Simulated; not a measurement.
The numbers below are computed, except where a source is named.
Species: No. Configuration: [Rn] 5f14 7s2.

Level of theory: scalar-relativistic Kohn-Sham, LDA (Slater exchange, VWN5 correlation), spin-polarised, spherical densities, finite nucleus; Fermi nuclear charge, rms radius 5.9 fm (estimated from 0.836 A^(1/3) + 0.57 fm); hard spherical wall at 10 bohr (a radial shooting solver on a logarithmic mesh with Libxc functionals).

Energy parts (eV):
| part | energy |
|---|---|
| total | -993876.95 |
| kinetic | 1227706.06 |
| electron-nucleus | -2571383.05 |
| Hartree | 364886.85 |
| exchange-correlation | -15086.81 |

Orbitals (lengths in bohr, moments of r in powers of bohr; r(max) is where P^2 peaks):
| orbital | occ. | eigenvalue (eV) | r(max) | <r> |
|---|---|---|---|---|
| 1s | 2 | -149830.5 | 0.006640 | 0.01162 |
| 2s | 2 | -29192.66 | 0.04087 | 0.04873 |
| 2p | 6 | -23251.37 | 0.03613 | 0.04692 |
| 3s | 2 | -7601.600 | 0.1167 | 0.1262 |
| 3p | 6 | -5989.964 | 0.1222 | 0.1329 |
| 3d | 10 | -4807.708 | 0.1004 | 0.1216 |
| 4s | 2 | -2043.714 | 0.2586 | 0.2704 |
| 4p | 6 | -1519.580 | 0.2817 | 0.2961 |
| 4d | 10 | -1069.340 | 0.2841 | 0.3058 |
| 4f | 14 | -619.5248 | 0.2419 | 0.2946 |
| 5s | 2 | -472.1340 | 0.5233 | 0.5452 |
| 5p | 6 | -302.3276 | 0.5882 | 0.6209 |
| 5d | 10 | -146.5081 | 0.6544 | 0.7159 |
| 6s | 2 | -63.8842 | 1.095 | 1.206 |
| 6p | 6 | -25.8188 | 1.351 | 1.566 |
| 5f | 14 | -5.9133 | 0.7853 | 1.060 |
| 7s | 2 | -4.2587 | 3.076 | 3.674 |
| 7p | 0 | -0.4746 | 4.691 | 5.085 |
| 6d | 0 | -0.2564 | 2.434 | 3.639 |
| 6f | 0 | 4.4453 | 6.560 | 6.353 |

The highest occupied level is 7s at -4.259 eV. Summed over all electrons, <r^2> = 82.96 bohr^2, which gives a Langevin (diamagnetic) susceptibility term of -65.7 x 10^-6 cm^3/mol. The electron density at the nucleus is 1.629e+07 e/bohr^3 (large components only). The density falls to 0.001 e/bohr^3 at r = 4.93 bohr. The pressure on the wall is 0.0294 GPa.

The calculation behind this took 0.48 s on one thread (processor not recorded).
